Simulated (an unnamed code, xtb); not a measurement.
Relaxing a trial structure of CClFSi−

The starting geometry of this gas-phase doublet has its atoms placed at random.

```xyz
4

C     1.1337   -0.1311    0.3752
Cl   -0.4165    0.5685   -1.6848
F     0.6955    0.0554   -1.0562
Si    0.0159   -1.6550   -0.1495
```

Problem. One run relaxed it with r2SCAN-D4/def2-SVPD. What is a likely outcome?

Solution. It ends as `F/[C]=[Si-]\Cl`. Distances that change by over a tenth: C1–F3 (1.51 → 1.35 Å), C1–Si4 (1.96 → 1.76 Å). Contacts that open: Cl2–F3 (1.38 → 3.62 Å). Contacts that close: Cl2–Si4 (2.74 → 2.32 Å).

The energy falls by 12.66 eV over 18 steps:

| step | E − E(last) (eV) |
| --- | --- |
| 1 | 12.656 |
| 3 | 5.881 |
| 5 | 3.333 |
| 7 | 2.451 |
| 9 | 1.693 |
| 10 | 1.222 |
| 12 | 0.246 |
| 14 | 0.055 |
| 16 | 0.004 |
| 18 | 0.000 |

Final geometry (Å):

```tsv
atom	x (Å)	y (Å)	z (Å)
C	1.0884	-0.5502	0.0431
Cl	-1.1662	0.2161	-1.9980
F	2.0028	0.3928	-0.2502
Si	-0.4965	-1.2210	-0.3102
```

From the same start GFN2-xTB reaches the same bonding as this run.

From so rough a start the end depends on the optimiser's path, so another program may land elsewhere. No frequencies were run, so the end isn't proven a minimum. Open shells are spin-unrestricted. Run with the unnamed code, 61 s on 2 threads of Intel(R) Xeon(R) 6975P-C (Granite Rapids) (shared host).
